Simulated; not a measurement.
# Reading a saddle point

A first-order saddle point of Si$_{3}$H$_{10}$O, closed shell, PBE0-D4/def2-TZVP, with one imaginary mode of 1119i cm⁻¹:

Si1  (-0.960, 0.108, 0.340)
H2  (-0.596, -1.525, 0.826)
H3  (-0.881, 1.364, -0.509)
H4  (-2.419, -0.164, 0.386)
Si5  (-0.005, 0.776, 2.365)
H6  (-0.080, -1.543, -0.266)
O7  (-0.038, -0.756, -1.018)
Si8  (0.876, -0.319, -2.366)
H9  (-0.252, 2.208, 2.694)
H10  (1.470, 0.581, 2.262)
H11  (-0.502, -0.076, 3.480)
H12  (-0.040, 0.120, -3.441)
H13  (1.614, -1.540, -2.763)
H14  (1.811, 0.765, -1.990)
(Å)

Computed with an electronic-structure code (basis: def2-TZVPP and def2-QZVPP); correlated methods freeze the cores. Extrapolation: Hartree–Fock as exp(−7.88 √X), correlation as X^−2.97.

Which contacts change along the imaginary mode, and what lies on either side? (Judge from chemistry; the calculation decides.)

By the calculation: The step is Si₂H₆ ([SiH3][SiH3]) + SiH₄O ([OH][SiH3]) → Si₃H₈O ([SiH3][O][SiH2][SiH3]) + H₂, with the molecules in contact on both sides. Shortening one way: Si1–O7, H2–H6; lengthening the same way: Si1–H2, H6–O7.
```csv
pair,one side (Å),saddle (Å),other side (Å)
Si1–O7,4.25,1.85,1.64
H2–H6,2.30,1.21,0.75
Si1–H2,1.49,1.74,3.60
H6–O7,0.96,1.09,3.25
```

Which side is lower, and how far does the saddle lie above each? (To be estimated.)

The calculation gives: The side with Si1–O7, H2–H6 short is lower by 71.8 kJ/mol; the saddle lies 234.7 kJ/mol above it and 162.9 kJ/mol above the other (CCSD(T) at an estimated basis limit (MP2 extrapolated from triple and quadruple zeta, plus CCSD(T) − MP2 in triple zeta); electronic energies).

No T1 diagnostic of these runs exceeds 0.014.

Labels in which every atom is bracketed show which atoms are joined, not bond orders.

For scale, one of the runs: CCSD(T)/def2-TZVPP, 297 basis functions, launched by `dft run in.yaml --threads 8 --pin off --events-out ev --progress --plain --max-ram 19148MiB`. Hardware: 8 CPU threads of an Arm Neoverse V1, shared host. Wall time 2.2 min; peak host memory 9 GiB.
